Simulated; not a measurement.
A set of 12 reactions (isomerisation), with CCSD(T)/CBS values in kJ/mol:

```csv
reaction,ΔE
`[SiH3]B1CN1` → `B[SiH2]C=N`,96.7
`C=NCNC` → `N[C@H]1C[C@@H]1N`,-2.4
`C=C([SiH3])BC` → `BC(=C)C[SiH3]`,45.9
`C=C[SiH](C)O` → `CC(C)[Si]O`,97.2
`BCC(B)O` → `CBBOC`,-162.3
`C[S][Al]([OH])[SiH3]` → `C[O][AlH][S][SiH3]`,-9.8
`FC1N[SiH2]1` → `N=C(F)[SiH3]`,-45.5
`[SiH3]CC=[Se]` → `[SeH]C1C[SiH2]1`,49.4
`CO[SiH](C)[SiH3]` → `CC[SiH2]O[SiH3]`,-155.4
`CO[SiH](C)[SiH3]` → `C[SiH](C)O[SiH3]`,-216.4
`N/C=C(\O)F` → `N/C(F)=C\O`,-4.8
`C=C1CC1=O` → `C#COC=C`,46.6
```

Program: an electronic-structure code. Geometries: PBE0-D4/def2-TZVP. ΔE: electronic, gas phase. CBS: MP2 limit from def2 TZ/QZ plus the TZ coupled-cluster correction, frozen cores. Double bonds are as drawn, so ΔE can hold a change between cis and trans. Functionals use def2-TZVPP. B3LYP here is the variant with VWN-RPA as its local correlation; programs differ in this. For Se outer-core shells are correlated without core-valence functions, which leaves a few kJ/mol of doubt a bond. Scalar relativity is left out up to krypton. One conformer a species, not always the lowest.

Give the mean, mean absolute and largest difference (level minus CCSD(T)/CBS, kJ/mol) for: PBE-D4, PBE0-D4, ωB97X-V, ωB97M-V, B2PLYP, r2SCAN, PBE0, B3LYP, MP2/def2-TZVPP, CCSD/def2-TZVPP, HF/def2-QZVPP, SCS-MP2/def2-QZVPP, HF/CBS(def2), MP2/CBS(def2). (Estimate.)

The calculation gave: 
```json
{"level": "PBE-D4", "mean": "7.2", "mean absolute": "14.1", "largest": "33.6"}
{"level": "PBE0-D4", "mean": "4.9", "mean absolute": "12.8", "largest": "29.6"}
{"level": "ωB97X-V", "mean": "1.3", "mean absolute": "7.1", "largest": "19.6"}
{"level": "ωB97M-V", "mean": "-1.2", "mean absolute": "5.2", "largest": "-12.7"}
{"level": "B2PLYP", "mean": "0.6", "mean absolute": "3.6", "largest": "-8.4"}
{"level": "r2SCAN", "mean": "4.2", "mean absolute": "7.8", "largest": "26.7"}
{"level": "PBE0", "mean": "5.3", "mean absolute": "13.2", "largest": "29.7"}
{"level": "B3LYP", "mean": "2.2", "mean absolute": "6.3", "largest": "-14.2"}
{"level": "MP2/def2-TZVPP", "mean": "-1.3", "mean absolute": "5.5", "largest": "12.7"}
{"level": "CCSD/def2-TZVPP", "mean": "-1.3", "mean absolute": "2.2", "largest": "-5.2"}
{"level": "HF/def2-QZVPP", "mean": "-5.1", "mean absolute": "15.7", "largest": "28.4"}
{"level": "SCS-MP2/def2-QZVPP", "mean": "-2.1", "mean absolute": "3.9", "largest": "-12.2"}
{"level": "HF/CBS(def2)", "mean": "-5.1", "mean absolute": "15.8", "largest": "28.5"}
{"level": "MP2/CBS(def2)", "mean": "-1.3", "mean absolute": "7.1", "largest": "15.6"}
```

The largest T1 diagnostic in the set is 0.016, for `[SiH3]CC=[Se]` (customary mark 0.02).

CCSD(T)/CBS is a level of theory with its own doubt, and the functionals carry their triple-zeta basis error, so these figures describe this set and don't rank the functionals.

Wall times of runs on species here (8 to 15 atoms): PBE-D4/def2-TZVPP single point (23 runs), 1.6 to 6.5 s each on 2 to 4 threads, plus one NVIDIA H100 GPU for 3 of the runs; wB97X-V/def2-TZVPP single point (23 runs), 4.5 to 17 s each on 2 to 4 threads, plus one NVIDIA H100 GPU for 3 of the runs; B97M-V/def2-TZVPP single point (11 runs), 4.7 to 16 s each on 2 to 4 threads; MP2/def2-QZVPP single point (23 runs), 4.4 to 55 s each on 2 to 4 threads, plus one NVIDIA H100 GPU for 3 of the runs; PBE0-D4/def2-TZVP relaxation (23 runs), 17 to 81 s each on 2 to 4 threads, plus one NVIDIA H100 GPU for 3 of the runs; PBE0-D4/def2-TZVP vibrational analysis (11 runs), 69 s to 5.1 min each on 2 to 4 threads. They ran on various AMD EPYC, Arm Neoverse and Intel Xeon processors (where recorded). Some hosts and some GPUs were shared with other jobs. The program was a development build.
